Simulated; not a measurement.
Cm+, configuration [Rn] 5f7 7s2 (the NIST ground configuration).

Calculated with a radial shooting solver on a logarithmic mesh with Libxc functionals: Dirac Kohn-Sham, Slater X-alpha with alpha = 0.585, spin-unpolarised, spherical densities, point nucleus; open shells fill j = l - 1/2 first.

Energy parts (eV):
part                   energy
total              -851181.84
kinetic            1071855.59
electron-nucleus  -2225472.80
Hartree             314169.72
exchange            -11734.35

Orbitals (lengths in bohr, moments of r in powers of bohr; r(90%) holds 90 % of the orbital's charge):
orbital  occ.  eigenvalue (eV)  r(90%)  small-component weight
1s1/2       2        -128410.3  0.0238                1.41e-01
2s1/2       2        -24362.16  0.0840                3.35e-02
2p1/2       2        -23513.12  0.0725                3.36e-02
2p3/2       4        -18785.64  0.0868                2.79e-02
3s1/2       2        -6231.756   0.204                1.16e-02
3p1/2       2        -5847.885   0.196                1.15e-02
3p3/2       4        -4747.326   0.223                9.81e-03
3d3/2       4        -4152.215   0.199                9.71e-03
3d5/2       6        -3934.795   0.206                9.30e-03
4s1/2       2        -1628.828   0.429                4.26e-03
4p1/2       2        -1454.510   0.431                4.16e-03
4p3/2       4        -1161.533   0.483                3.50e-03
4d3/2       4        -888.0123   0.488                3.29e-03
4d5/2       6        -835.0876   0.503                3.13e-03
4f5/2       6        -474.8289   0.504                2.79e-03
4f7/2       8        -460.5804   0.511                2.73e-03
5s1/2       2        -374.5362   0.867                1.43e-03
5p1/2       2        -304.7507   0.905                1.33e-03
5p3/2       4        -231.4385    1.02                1.10e-03
5d3/2       4        -130.0758    1.15                8.89e-04
5d5/2       6        -119.1970    1.19                8.36e-04
5f5/2       6         -11.8649    2.00                4.07e-04
5f7/2       1         -10.5254    2.09                3.85e-04
6s1/2       2         -60.6071    1.92                3.49e-04
6p1/2       2         -40.0915    2.18                2.79e-04
6p3/2       4         -28.3172    2.56                2.03e-04
7s1/2       2          -9.2204    5.17                4.78e-05

The highest occupied level is 7s1/2 at -9.220 eV. The density falls to 0.001 e/bohr^3 at r = 4.88 bohr.

Cost: the run behind this took 0.25 s on one thread (processor not recorded).
